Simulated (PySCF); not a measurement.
Problem. What does the PBE0-D3(BJ)/def2-SVP structure of `ClB/C=C\[Se-]` look like in three dimensions? (Charge -1.)

Solution. 
Z-matrix in Å and degrees, rows numbered from 1:
```
Cl
B   1  1.7961
C   2  1.4943  1  126.32
C   3  1.3963  2  133.62  1     0.01
Se  4  1.8245  3  132.88  2     0.06
H   2  1.2204  1  112.83  3  -179.98
H   3  1.1026  2  113.55  1  -179.95
H   4  1.1040  3  113.95  2  -179.94
```

C3 (alkene CH carbon) is planar (angles 133.6°, 113.5° and 112.8°, sum 360.0°, 0.00 Å off the plane of its three neighbours). The 5 heavy atoms lie in one plane (0.000 Å rms). B2 (three-coordinate boron) is planar (angles 126.3°, 120.8° and 112.8°, sum 360.0°, 0.00 Å off the plane of its three neighbours). C4 (alkene CH carbon) is planar (angles 132.9°, 114.0° and 113.2°, sum 360.0°, 0.00 Å off the plane of its three neighbours).

The calculation used PBE0-D3(BJ)/def2-SVP geometry optimisation, gas phase in PySCF.

Point group: Cs (tolerance 0.08 Å). No frequency check. Torsions: Cl1–B2–C3–C4 0°.

On an Arm Neoverse N1 with one thread, shared host with 64 logical CPUs at a one-minute load of 59, this took 46 s of wall time and 0.52 GiB of memory at its peak. That covers the optimisation of the geometry.

One conformer stands for the species.
